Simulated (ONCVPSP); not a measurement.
## iron: ONCV pseudisation with LDA (Perdew-Zunger), scalar-relativistic reference atom.

The input file (ONCVPSP 4.0.1):

```
# ATOM AND REFERENCE CONFIGURATION
# atsym  z   nc   nv     iexc    psfile
  Fe 26.00    4    3        3      upf
#
#   n    l    f
    1    0    2.00
    2    0    2.00
    2    1    6.00
    3    0    2.00
    3    1    6.00
    3    2    6.00
    4    0    0.50
#
# PSEUDOPOTENTIAL AND OPTIMIZATION
# lmax
    2
#
#   l,   rc,      ep,       ncon, nbas, qcut
    0    1.75    0.00    4    9    4.80
    1    1.10    0.00    4    8   15.40
    2    1.15    0.00    4    9   16.20
#
# LOCAL POTENTIAL
# lloc, lpopt,  rc(5),   dvloc0
    4    1    0.70    0.00
#
# VANDERBILT-KLEINMAN-BYLANDER PROJECTORs
# l, nproj, debl
    0    2    2.70
    1    2    2.20
    2    2    2.70
#
# MODEL CORE CHARGE
# icmod, fcfact, rcfact
    3    5.25    1.50
#
# LOG DERIVATIVE ANALYSIS
# epsh1, epsh2, depsh
   -4.00    5.00    0.02
#
# OUTPUT GRID
# rlmax, drl
    6.00    0.01
#
# TEST CONFIGURATIONS
# ncnf
    4
# nvcnf
#   n    l    f
    3
    3    1    6.00
    3    2    6.00
    4    0    2.00
#
    3
    3    1    6.00
    3    2    6.00
    4    0    1.00
#
    3
    3    1    6.00
    3    2    6.00
    4    0    0.00
#
    4
    3    1    6.00
    3    2    6.00
    4    0    0.00
    4    1    1.00
#
```

Command:

```bash
oncvpsp.x < Fe.dat > Fe.out
```

Output (shortened: citation, most of the input echo, consistency checks and plot data are left out):

```
ONCVPSP  (Optimized Norm-Conservinng Vanderbilt PSeudopotential)
scalar-relativistic version 4.0.1

#   n    l    f        energy (Ha)
    1    0    2.00    -2.5712935E+02
    2    0    2.00    -3.0543839E+01
    2    1    6.00    -2.6138613E+01
    3    0    2.00    -3.9300987E+00
    3    1    6.00    -2.6963172E+00
    3    2    6.00    -7.7265742E-01
    4    0    0.50    -6.0591810E-01

Reference configufation results
  iterations    25
  all-electron total energy (Ha)   -1.26958796D+03

Begin loop to  construct optimized pseudo wave functions
and semi-local pseudopoentials for all angular momenta

   Wellstate for l =  0  n =  6
     eigenvalue =   2.0941
     asymptotic potential =   2.5941
     half-point radius =  3.5163

Calculating optimized projector #   1

 for l=   0

    Fraction of norm inside rc  0.165375
    Optimizing pswf for qcut=   4.81 a_B^-1,  ecut=  11.55 Ha

optimize: ERROR ps0norm > uunorm, code will stop
```

The run stopped because the continuity conditions at rc already need more norm inside rc than the all-electron wave has, so norm conservation cannot be met.

The run took about 0.23 s on one core of a shared server CPU.
